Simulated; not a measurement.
Values are calculated unless marked as measured or tabulated.
Isoelectronic series with 51 electrons, each ion in its NIST ground configuration. Code: a radial shooting solver on a logarithmic mesh with Libxc functionals. Model: Dirac Kohn-Sham, LDA (Slater exchange, Perdew-Wang correlation), spin-unpolarised, spherical densities, finite nucleus; open shells fill j = l - 1/2 first; Fermi nuclear charge, rms radius of each element as measured or else 0.836 A^(1/3) + 0.57 fm. Total energies (hartree) and mean radii <r> (bohr) (* marks an orbital that is empty in some or all of the ions):

ion            configuration  E (hartree)  5p3/2*  5p1/2*
Sb         [Kr] 4d10 5s2 5p3  -6477.85121   2.967   2.821
I2+        [Kr] 4d10 5s2 5p3  -7111.89642   2.232   2.151
Cs4+       [Kr] 4d10 5s2 5p3   -7780.0007   1.873   1.810
La6+       [Kr] 4d10 5s2 5p3   -8482.4603   1.638   1.585
Pr8+   [Kr] 4d10 4f1 5s2 5p2   -9219.6346   1.487   1.438
Pm10+      [Kr] 4d10 4f3 5s2   -9992.6786   1.380   1.334
Eu12+      [Kr] 4d10 4f3 5s2  -10802.4741   1.265   1.221
Tb14+          [Kr] 4d10 4f5  -11648.5385   1.187   1.144
Ho16+          [Kr] 4d10 4f5  -12533.0241   1.103   1.062
Tm18+          [Kr] 4d10 4f5  -13455.4124   1.032  0.9913
Lu20+          [Kr] 4d10 4f5  -14416.2618  0.9694  0.9298
Ta22+          [Kr] 4d10 4f5  -15416.4589  0.9147  0.8755
Re24+          [Kr] 4d10 4f5  -16456.6828  0.8661  0.8272
Ir26+          [Kr] 4d10 4f5  -17537.7978  0.8226  0.7839
Au28+          [Kr] 4d10 4f5  -18660.7401  0.7835  0.7448
Tl30+          [Kr] 4d10 4f5  -19826.5069  0.7480  0.7092
Bi32+          [Kr] 4d10 4f5  -21036.1803  0.7156  0.6767
At34+          [Kr] 4d10 4f5  -22291.0109  0.6860  0.6468
Fr36+          [Kr] 4d10 4f5  -23591.8681  0.6588  0.6192
Ac38+          [Kr] 4d10 4f5  -24940.9825  0.6336  0.5937
Pa40+          [Kr] 4d10 4f5  -26339.2664  0.6103  0.5699

Timing: 21 timed runs behind this took 0.12 to 0.15 s of wall time each (median 0.13 s), on one thread (processor not recorded).
